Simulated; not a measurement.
Species: C$_{3}$H$_{3}$N$_{2}$, charge -1, multiplicity 1. It need not be the lowest isomer of its formula. Whether it binds its extra electron was not tested at this geometry. 
Geometry from a B3LYP-D3(BJ)/def2-TZVP optimisation:
SMILES: [c-]1cn[nH]c1
```xyz
8

C      0.2076    -1.2792     0.3168
C      1.1271    -0.2170     0.0242
N      0.5941     0.9833    -0.2639
N     -0.7311     0.7434    -0.1676
C     -0.9791    -0.5749     0.1713
H      2.2126    -0.2764     0.0098
H     -1.3727     1.4993    -0.3408
H     -2.0149    -0.8840     0.2772
```
Charge -1, spin multiplicity 1.

Basis-set convergence of Hartree-Fock and MP2 correlation energies (hartree) with the program. Cores are frozen in the correlated levels unless marked. Spin-orbit coupling is left out. Non-relativistic.

The Hartree-Fock reference is unstable (checked in the largest basis), which strains HF and MP2. 

```tsv
basis	functions	E(HF)	E(corr, MP2)
aug-cc-pVDZ	142	-224.17111	-0.77473
aug-cc-pVTZ	299	-224.21692	-0.92046
aug-cc-pVQZ	538	-224.22998	-0.97074
```

Extrapolating the two largest sets (X = 3 and 4) as X^-3: E(corr) = (64·(-0.97074) - 27·(-0.92046))/37 = -1.0074 Eh, an estimate of the basis-set limit. The largest set recovers 96.4 % of it, the smallest 76.9 %.
